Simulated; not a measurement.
Values are calculated unless marked as measured or tabulated.
The lawrencium ion Lr13+, 90 electrons, occupied as [Rn] 5f4. Code: a radial shooting solver on a logarithmic mesh with Libxc functionals. Model: Dirac Kohn-Sham, PBE, spin-unpolarised, spherical densities, finite nucleus; open shells fill j = l - 1/2 first; Fermi nuclear charge, rms radius 5.95 fm (estimated from 0.836 A^(1/3) + 0.57 fm).

Radial electron density D(r) = 4 pi r^2 rho(r):

```
   r/bohr * D(r) (the largest magnitude, 205, reaches the edge; | marks zero)
 0.000647 |      *
 0.000863 |         *
 0.001142 |             *
 0.001523 |                 *
 0.002015 |                       *
 0.002688 |                              *
 0.003556 |                                    *
 0.004743 |                                          *
 0.006275 |                                             *
  0.00837 |                                             *
  0.01107 |                                         *
  0.01477 |                                       *
  0.01954 |                                         *
  0.02607 |                                                 *
  0.03449 |                                                      *
    0.046 |                                                  *
  0.06086 |                                            *
  0.08118 |                                                  *
   0.1074 |                                                     *
   0.1433 |                                        *
   0.1895 |                                    *
   0.2528 |                                        *
   0.3345 |                           *
   0.4461 |               *
   0.5903 |             *
   0.7873 |        *
    1.042 |    *
    1.389 | *
    1.838 *
    2.452 *
    3.244 *
```

D(r) has 4 maxima, at r = 0.00696, 0.0353, 0.0999, 0.243 bohr, and minima at 0.0153, 0.0623, 0.175 bohr, inside which lie 2.14, 10.74, 30.21 electrons.

The run behind this took 0.2 s on one thread (processor not recorded).
